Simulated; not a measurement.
The numbers below are computed, except where a source is named.
Nb3+, configuration [Ar] 3d10 4s2 4p5.5 4d2 5p0.5 (fractional occupations, a model configuration). Level of theory: scalar-relativistic Kohn-Sham, OLYP, spin-polarised, spherical densities, point nucleus; open shells are filled with parallel spins first (spin-orbit coupling, left out, can overturn this in heavy ions) (a radial shooting solver on a logarithmic mesh with Libxc functionals).

Normalised radial functions P(r) = r R(r), r in bohr:

| r | 4p up | 4d down |
|---|---|---|
| 0.001221 | 0.0006 | 0.0000 |
| 0.001628 | 0.0011 | 0.0000 |
| 0.002172 | 0.0018 | 0.0000 |
| 0.002874 | 0.0030 | 0.0000 |
| 0.003833 | 0.0050 | 0.0000 |
| 0.005112 | 0.0084 | 0.0001 |
| 0.006818 | 0.0140 | 0.0002 |
| 0.009021 | 0.0229 | 0.0003 |
| 0.01203 | 0.0375 | 0.0008 |
| 0.01605 | 0.0603 | 0.0017 |
| 0.0214 | 0.0944 | 0.0036 |
| 0.02855 | 0.1424 | 0.0078 |
| 0.03777 | 0.2023 | 0.0159 |
| 0.05038 | 0.2705 | 0.0320 |
| 0.0672 | 0.3256 | 0.0612 |
| 0.08962 | 0.3312 | 0.1103 |
| 0.1186 | 0.2458 | 0.1811 |
| 0.1582 | 0.0381 | 0.2728 |
| 0.2109 | -0.2526 | 0.3593 |
| 0.2814 | -0.4904 | 0.3929 |
| 0.3753 | -0.4870 | 0.3153 |
| 0.4965 | -0.1579 | 0.1025 |
| 0.6622 | 0.3998 | -0.2278 |
| 0.8832 | 0.8811 | -0.5721 |
| 1.178 | 1.0092 | -0.7949 |
| 1.559 | 0.7727 | -0.7997 |
| 2.079 | 0.3948 | -0.6208 |
| 2.773 | 0.1293 | -0.3802 |
| 3.698 | 0.0245 | -0.1594 |
| 4.933 | 0.0023 | -0.0402 |
| 6.526 | 0.0001 | -0.0057 |
| 8.705 | 0.0000 | -0.0003 |

4p up: eigenvalue -69.144 eV, 2 radial nodes at r = 0.165, 0.542 bohr, <r> = 1.26 bohr, 90 % of the charge inside 1.85 bohr. 4d down (empty): eigenvalue -32.059 eV, 1 radial node at r = 0.547 bohr, <r> = 1.69 bohr, 90 % of the charge inside 2.63 bohr.

Cost: the calculation behind this needed 0.29 s (wall time) on one thread (processor not recorded).
